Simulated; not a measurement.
Exchange energies: the exact (Fock) value of the Kohn-Sham orbitals and density-functional approximations, in hartree. Species: Zn [Ar] 3d10 4s2; Bh [Rn] 5f14 6d5 7s2; Rb [Kr] 5s1; Th88+ [He]. All-electron calculation, non-relativistic Kohn-Sham, LDA (Slater exchange, Perdew-Wang correlation), spin-polarised, spherical densities, point nucleus. Program: a radial shooting solver on a logarithmic mesh with Libxc functionals. Every spin shell is full or empty, so the densities are truly spherical. Functionals are evaluated on that one density, not self-consistently.

functional,Zn,Bh,Rb,Th88+
exact,-69.3717,-552.957,-97.7368,-55.9932
LDA,-65.492,-534.58,-92.404,-48.031
PBEsol,-67.773,-544.15,-95.304,-52.452
RPBE,-69.567,-551.65,-97.584,-55.769
OPTX,-70.110,-565.29,-98.624,-55.658
WC,-68.916,-549.93,-96.816,-53.737
TPSS,-69.622,-550.23,-97.626,-55.998
SCAN,-69.734,-552.81,-97.986,-55.998
r2SCAN,-69.557,-551.59,-97.716,-55.998
Tao-Mo,-69.222,-548.40,-97.080,-56.000

Run times: 4 timed runs behind this took 0.06 to 0.39 s of wall time each, on one thread (processor not recorded).
